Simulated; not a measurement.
Reactions of `C[O][GaH2]`.

Calculated with an electronic-structure code (gas phase, PBE0-D4/def2-TZVP geometries, no zero-point term in ΔE). CBS: MP2 limit from def2 TZ/QZ plus the TZ coupled-cluster correction, frozen cores. This one scheme is used for every species. Double bonds are as drawn, so ΔE can hold a change between cis and trans. Functionals use def2-TZVPP. def2 core potentials past Kr. For Ga, Ge, Sn, Y outer-core shells are correlated without core-valence functions, which leaves a few kJ/mol of doubt a bond. Scalar relativity is left out up to krypton. Each species was taken in one conformer, which may not be the lowest. Close contacts that the SMILES don't draw, and that count in the energies: Ga···O 2.20 Å in `O[Si](O)(O)[O][GaH2]`.

```json
{"reaction": "`C[O][GaH2]` + `C[O][Y]([NH2])[Cl]` → `[NH2][GaH2]` + `C[O][Y]([Cl])[O]C`", "CCSD(T)/CBS(def2) (kcal/mol)": "?"}
{"reaction": "`C[O][GaH2]` + `F/C=[CH]\\[GeH2][F]` → `[F][GeH2][GaH2]` + `CO/C=C/F`", "CCSD(T)/CBS(def2) (kcal/mol)": "26.1"}
{"reaction": "`C[O][GaH2]` + `[OH][Al]([OH])[OH]` → `C[O][Al]([OH])[OH]` + `[OH][GaH2]`", "CCSD(T)/CBS(def2) (kcal/mol)": "0.8"}
{"reaction": "`C[O][GaH2]` + `N[Si](O)([SiH3])O[SiH3]` → `C[O][GaH][OH]` + `N[SiH]([SiH3])O[SiH3]`", "CCSD(T)/CBS(def2) (kcal/mol)": "?"}
{"reaction": "`C[O][GaH2]` + `[OH][SnH2][OH]` → `[CH3][SnH]([OH])[OH]` + `[OH][GaH2]`", "CCSD(T)/CBS(def2) (kcal/mol)": "-24.4"}
{"reaction": "`C[O][GaH2]` + `C[O][GeH]([SH])[Cl]` → `C[O][GaH][O]C` + `[SH][GeH2][Cl]`", "CCSD(T)/CBS(def2) (kcal/mol)": "-4.3"}
{"reaction": "`C[O][GaH2]` + `CC(C)[NH][AlH2]` → `C[O][GaH][CH3]` + `CC[NH][AlH2]`", "CCSD(T)/CBS(def2) (kcal/mol)": "-6.6"}
{"reaction": "`C[O][GaH2]` + `OBCl` → `O[B](Cl)[GaH2]` + CH₃OH", "CCSD(T)/CBS(def2) (kcal/mol)": "19.7"}
{"reaction": "`C[O][GaH2]` + `C#CCO` → `C#[C][GaH2]` + `COCO`", "CCSD(T)/CBS(def2) (kcal/mol)": "8.0"}
{"reaction": "`C[O][GaH2]` + orthosilicic acid → `O[Si](O)(O)[O][GaH2]` + CH₃OH", "CCSD(T)/CBS(def2) (kcal/mol)": "?"}
```

(1) Fill in the missing values. (Best estimate.)

Largest T1 diagnostic: 0.015, for `C[O][GaH2]`.

Answers

(1) The calculation gave: `C[O][GaH2]` + `C[O][Y]([NH2])[Cl]` → `[NH2][GaH2]` + `C[O][Y]([Cl])[O]C`: -16.7 kcal/mol; `C[O][GaH2]` + `N[Si](O)([SiH3])O[SiH3]` → `C[O][GaH][OH]` + `N[SiH]([SiH3])O[SiH3]`: +12.5 kcal/mol; `C[O][GaH2]` + orthosilicic acid → `O[Si](O)(O)[O][GaH2]` + CH₃OH: -7.0 kcal/mol.

Wall times of runs on species here (5 to 15 atoms): PBE0-D4/def2-TZVPP single point (29 runs), 0.45 to 19 s each on 2 to 4 threads, plus one NVIDIA H100 GPU for 4 of the runs; CCSD(T)/def2-TZVPP single point (29 runs), 2.7 s to 17 min each on 2 to 4 threads, plus one NVIDIA H100 GPU for 9 of the runs; PBE0-D4/def2-TZVP relaxation (29 runs), 2.3 s to 6.6 min each on 2 to 4 threads, plus one NVIDIA H100 GPU for 6 of the runs; PBE0-D4/def2-TZVP vibrational analysis (23 runs), 11 s to 9.1 min each on 2 to 4 threads, plus one NVIDIA H100 GPU for 3 of the runs. They ran on various AMD EPYC, Arm Neoverse and Intel Xeon processors (where recorded). Some hosts and some GPUs were shared, so the times are rough. The program was a development build.
